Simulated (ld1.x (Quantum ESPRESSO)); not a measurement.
## Zn: ultrasoft pseudisation with Wu–Cohen, scalar-relativistic reference atom.

Input for ld1.x (Quantum ESPRESSO) 7.5:

```
&input
   title='Zn', zed=30., rel=1, dft='WC', iswitch=3,
   config='[Ar] 3d10 4s2 4p0',
   nld=3, rlderiv=2.75, eminld=-8.0, emaxld=5.0, deld=0.04
 /
 &inputp
   pseudotype=3, tm=.true., lloc=-2, rcloc=2.10,
   nlcc=.true., rcore=0.55,
   file_pseudopw='Zn.UPF', file_wfcaegen='ae.wfc', file_wfcncgen='nc.wfc', file_beta='beta', file_chi='chi', file_wfcusgen='us.wfc'
 /
6
4S  1  0   2.00   0.00  2.30  2.55  0.0
4S  1  0   0.00   2.00  2.30  2.55  0.0
3P  2  1   6.00   0.00  1.00  1.15  0.0
4P  3  1   0.00   0.00  1.00  1.15  0.0
3D  3  2  10.00   0.00  0.70  0.90  0.0
3D  3  2   0.00   3.15  0.70  0.90  0.0
 &test
   configts(1)='3p6 3d10 4s2 4p0'
 /
```

Command:

```bash
ld1.x < Zn.in > Zn.out
```

The program printed (shortened: banner, matrices, multipoles, cross overlaps and the repeated all-electron block are left out):

```
Program LD1 v.7.5
     --------------------------- All-electron run ----------------------------

     Zn
     scalar relativistic calculation

     atomic number is 30.00
     dft =WC   lsd =0 sic =0 latt =0  beta=0.20 tr2=1.0E-14
     Exchange-correlation= WC
                           (   1   4  11   4   0   0   0)
     mesh =1201 r(mesh) =  99.36527 a.u. xmin = -7.00 dx = 0.01250
     1 Ry =  13.60569312 eV, c = 137.03599908

     n l     nl                  e(Ry)          e(Ha)          e(eV)
     1 0     1S 1( 2.00)      -699.9492      -349.9746     -9523.2945
     2 0     2S 1( 2.00)       -85.1032       -42.5516     -1157.8878
     2 1     2P 1( 6.00)       -73.8004       -36.9002     -1004.1052
     3 0     3S 1( 2.00)        -9.4816        -4.7408      -129.0034
     3 1     3P 1( 6.00)        -6.1240        -3.0620       -83.3219
     3 2     3D 1(10.00)        -0.7479        -0.3740       -10.1758
     4 0     4S 1( 2.00)        -0.4423        -0.2211        -6.0176
     4 1     4P 1( 0.00)        -0.0779        -0.0390        -1.0605

     final scf error:  7.6E-15 reached in  24 iterations

     Etot =   -3591.120729 Ry,   -1795.560365 Ha,  -48859.686611 eV

     Ekin =    3648.256757 Ry,    1824.128378 Ha,   49637.061868 eV
     Encl =   -8654.927439 Ry,   -4327.463720 Ha, -117756.286743 eV
     Eh   =    1557.644145 Ry,     778.822072 Ha,   21192.828230 eV
     Exc  =    -142.094192 Ry,     -71.047096 Ha,   -1933.289964 eV

     normalization and overlap integrals

     s(1S/1S) =  1.000000  <r> =   0.0503  <r2> =    0.0034  r(max) =   0.0329
     s(2S/2S) =  1.000000  <r> =   0.2263  <r2> =    0.0604  r(max) =   0.1894
     s(2P/2P) =  1.000000  <r> =   0.1983  <r2> =    0.0482  r(max) =   0.1513
     s(3S/3S) =  1.000000  <r> =   0.6813  <r2> =    0.5367  r(max) =   0.5908
     s(3P/3P) =  1.000000  <r> =   0.7134  <r2> =    0.6019  r(max) =   0.5908
     s(3D/3D) =  1.000000  <r> =   0.9121  <r2> =    1.1336  r(max) =   0.5620
     s(4S/4S) =  1.000000  <r> =   2.6311  <r2> =    8.1323  r(max) =   2.0882
     s(4P/4P) =  1.000000  <r> =   4.3098  <r2> =   23.0874  r(max) =   3.0006

     ------------------------ End of All-electron run ------------------------

     --------------------- Generating US pseudopotential ---------------------

      Generating local potential from pseudized AE potential:
      Matching radius rcloc =   2.1000
      Enforcing V''(0)=0 (lloc=-2)

      Local pseudo, rcloc= 2.114 Estimated cut-off energy=     7.15 Ry

      Computing core charge for nlcc:

       r > 0.56 : true rho core
       r < 0.56 : rho core = a sin(br)/r    a=   8.85  b=   3.90

      Integrated core pseudo-charge :   2.58

      Wfc   4S  rcut= 2.279  Using Troullier-Martins method
      Wfc-us  4S rcutus= 2.519  Estimated cut-off energy=     7.35 Ry

      Wfc   4S  rcut= 2.279  Using Troullier-Martins method
      Wfc-us  4S rcutus= 2.519  Estimated cut-off energy=    15.31 Ry

      Wfc   3P  rcut= 0.999  Using Troullier-Martins method
      Wfc-us  3P rcutus= 1.160  Estimated cut-off energy=    62.38 Ry

      Wfc   4P  rcut= 0.999  Using Troullier-Martins method
      Wfc-us  4P rcutus= 1.160  Estimated cut-off energy=   115.85 Ry

      Wfc   3D  rcut= 0.704  Using Troullier-Martins method
      Wfc-us  3D rcutus= 0.904  Estimated cut-off energy=   139.72 Ry

      Wfc   3D  rcut= 0.704  Using Troullier-Martins method
      Wfc-us  3D rcutus= 0.904  Estimated cut-off energy=   169.30 Ry

     ------------------- End of pseudopotential generation -------------------

     Computing logarithmic derivative in   2.76647
     Computing logarithmic derivative in   2.76647
     Computing the partial wave expansion
     R is outside the sphere for l=    0 j= 0.00
     R is outside the sphere for l=    0 j= 0.00
     R is outside the sphere for l=    1 j= 0.00
     R is outside the sphere for l=    1 j= 0.00
     R is outside the sphere for l=    2 j= 0.00
     R is outside the sphere for l=    2 j= 0.00

     ---------------------- Testing the pseudopotential ----------------------

     Zn
     scalar relativistic calculation

     atomic number is 30.00   valence charge is 18.00
     dft =WC   lsd =0 sic =0 latt =0  beta=0.20 tr2=1.0E-14
     mesh =1201 r(mesh) =  99.36527 xmin = -7.00 dx = 0.01250

     n l     nl             e AE (Ry)        e PS (Ry)    De AE-PS (Ry)
     2 1     3P   1( 6.00)       -6.12405       -6.12405       -0.00000
     3 2     3D   1(10.00)       -0.74791       -0.74791        0.00000
     1 0     4S   1( 2.00)       -0.44229       -0.44229        0.00000
     3 1     4P   1( 0.00)       -0.07794       -0.04532       -0.03262  !

     eps = 1.6E-17  iter =  6

     Etot =   -3591.120729 Ry,   -1795.560365 Ha,  -48859.686611 eV
     Etotps =  -355.561366 Ry,    -177.780683 Ha,   -4837.658836 eV

     Ekin =     157.051859 Ry,      78.525929 Ha,    2136.799397 eV
     Encl =    -624.377957 Ry,    -312.188978 Ha,   -8495.094872 eV
     Ehrt =     315.049546 Ry,     157.524773 Ha,    4286.467437 eV
     Ecxc =     -43.593859 Ry,     -21.796929 Ha,    -593.124661 eV
     (Ecc =      -4.045959 Ry,      -2.022979 Ha,     -55.048073 eV)
     Epseu=    -159.690956 Ry,     -79.845478 Ha,   -2172.706137 eV

     ---------------------- End of pseudopotential test ----------------------
```

Generation and configuration tests took about 2.2 s on one core of a shared server CPU.
